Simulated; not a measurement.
Program: an electronic-structure code. Geometries: PBE0-D4/def2-TZVP. ΔE: electronic, gas phase. CCSD(T)/CBS is the MP2 limit (def2-TZVPP, def2-QZVPP) plus CCSD(T) − MP2 in def2-TZVPP, frozen cores. This one scheme is used for every species. Functionals use def2-TZVPP. One conformer a species, not always the lowest.

Consider the silylene loss: `CS[Si]O[SiH3]` → `CS[Si]O` + `[SiH2]`.

`CS[Si]O[SiH3]`:

```xyz
11

C     0.001    0.040   -2.235
S     0.055    1.792   -1.777
Si    0.062    1.935    0.358
O     0.013    0.343    0.805
Si   -0.018   -0.586    2.164
H    -0.001   -0.583   -1.342
H     0.875   -0.188   -2.844
H    -0.902   -0.142   -2.816
H    -1.266   -1.388    2.163
H     0.026    0.269    3.378
H     1.157   -1.491    2.146
```

`CS[Si]O`:

Z-matrix (Å, degrees):
```
C
S 1 1.813
H 1 1.089 2 109.1
H 1 1.089 2 109.1 3 -119.7
H 1 1.092 2 110.5 3 120.1
Si 2 2.146 1 99.6 3 -120.1
O 6 1.649 2 101.1 1 180.0
H 7 0.961 6 121.6 2 -0.0
```

`[SiH2]`:

Z-matrix (Å, degrees):
```
Si
H 1 1.525
H 1 1.525 2 91.2
```

```csv
level,ΔE (eV)
B2PLYP,3.38
r2SCAN,3.55
```

Q: What does CCSD(T)/CBS give? (Estimate.)

A: the program gave: +3.40 eV. The listed levels differ from it by -0.02, 0.15 eV.

Largest T1 diagnostic among the species: 0.014.

From PBE to PBE0 (25 % exact exchange), in def2-TZVPP and without D4, ΔE moves by +0.13 eV. The D4 term adds +0.15 eV with B3LYP and +0.09 eV with PBE0; it sums over pairs of atoms, weighted by their polarisabilities, and B3LYP, whose exchange is more repulsive, gets the larger term.

B3LYP here is the variant with VWN-RPA as its local correlation; programs differ in this.

CCSD(T)/CBS has its own doubt, a few kJ/mol and more with outer-core shells, so smaller differences from it don't rank the levels.

Wall-clock times of runs on species here (3 to 11 atoms): PBE0-D4/def2-TZVPP single point (3 runs), 0.25 to 2.9 s each on 2 to 4 threads; CCSD(T)/def2-QZVPP single point (2 runs), 2.1 to 31 s each on 2 threads, plus one NVIDIA H100 GPU for one of the runs; MP2/def2-QZVPP single point, 20 s on 4 threads; PBE0-D4/def2-TZVP vibrational analysis (2 runs), 0.9 s to 2.1 min each on 2 to 4 threads. They ran on AMD EPYC 7R13 or Intel Xeon Platinum 8488C (where recorded). Some hosts and some GPUs were shared, so the times are rough. The program was a development build.
